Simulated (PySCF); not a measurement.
C₂H₆Mg (SMILES [CH3][Mg][CH3]), singlet, at a GFN2-xTB geometry that is strongly bent at Mg (the free molecule has a linear C–Mg–C skeleton, so the dipole moment and orbital energies here belong to the bent shape).

The PySCF input:
```python
from pyscf import gto, scf, dft

mol = gto.M(
    atom='''
Mg    0.43161452   -0.02339193    0.51894109
C     1.17818512    0.22536579   -1.45573388
H     1.82253133   -0.58622096   -1.79752659
H     1.71085943    1.16343566   -1.61994181
H     0.28594640    0.23246715   -2.08733916
C    -1.65460489   -0.19950906    0.88440343
H    -2.01301754   -1.08827745    0.35880852
H    -2.13750358    0.66808801    0.42739192
H    -1.98967165   -0.26392949    1.91929660
''',
    basis='cc-pvdz',
    verbose=4,
    max_memory=1800,
)

mf = dft.RKS(mol)
mf.xc = 'pbe'
mf = mf.density_fit(auxbasis='def2-universal-jkfit')
mf.kernel()
```

Q: What is the computed HOMO-LUMO gap (DF-PBE/cc-pVDZ (PySCF))?

A: 2.66 eV

Q: What dipole moment does DF-PBE/cc-pVDZ give?

A: 2.64 D

Q: Estimate the total energy that DF-PBE/cc-pVDZ returns for this input.

A: -279.6113 Eh

Q: Estimate the HOMO energy that DF-PBE/cc-pVDZ returns for this input.

A: -4.83 eV

Q: Predict the Mulliken (on the basis functions themselves) charges in atom order from DF-PBE/cc-pVDZ.

A: Mg1 0.44, C2 -0.33, H3 0.03, H4 0.03, H5 0.05, C6 -0.32, H7 0.04, H8 0.04, H9 0.03

Q: Predict the nuclear repulsion energy from DF-PBE/cc-pVDZ.

A: 80.0201 Eh
